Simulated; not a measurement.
Results of a calculation; reference values are marked as such.
Sn IV, configuration [Kr] 4d10 5s1. Level of theory: scalar-relativistic Kohn-Sham, HCTH/407, spin-polarised, spherical densities, point nucleus; open shells are filled with parallel spins first (spin-orbit coupling, left out, can overturn this in heavy ions) (a radial shooting solver on a logarithmic mesh with Libxc functionals).

Local quantities along the radius. ELF = 1/(1 + alpha^2) is the electron localisation function; alpha = (tau - tau_W)/tau_unif compares the Pauli kinetic energy density with that of the uniform gas (summed over spins). tau is taken from the large components.

r (bohr)    ELF    alpha
0.001772  0.999  0.02361
0.002345  0.999  0.02485
0.003103  0.999  0.02710
0.004105  0.999  0.03087
0.005475  0.999  0.03731
0.007245  0.998  0.04801
0.009585  0.996  0.06725
0.01268   0.989   0.1047
0.01692   0.966   0.1886
0.02238   0.873   0.3811
0.02961   0.602   0.8129
0.0395    0.337    1.403
0.05226   0.377    1.285
0.06915   0.633   0.7617
0.09149   0.756   0.5678
0.122     0.596   0.8242
0.1615    0.321    1.453
0.2136    0.492    1.017
0.2827    0.752   0.5742
0.377     0.656   0.7240
0.4988    0.200    2.001
0.66      0.485    1.030
0.8733    0.771   0.5456
1.165     0.646   0.7409
1.541     0.351    1.360
2.039     0.221    1.877
2.72      0.263    1.674
3.598     0.322    1.451
4.761     0.306    1.508
6.3       0.075    3.516

On this mesh the ELF has minima near r = 0.045, 0.16, 0.50, 2.0 bohr, which separate the shells, and maxima near 0.091 (0.76), 0.33 (0.76), 0.87 (0.77), 4.1 (0.35).

Time and hardware: the calculation behind this took 0.33 s (wall time) on one thread of Arm Neoverse N1. The host was shared with other jobs, which can slow a run.
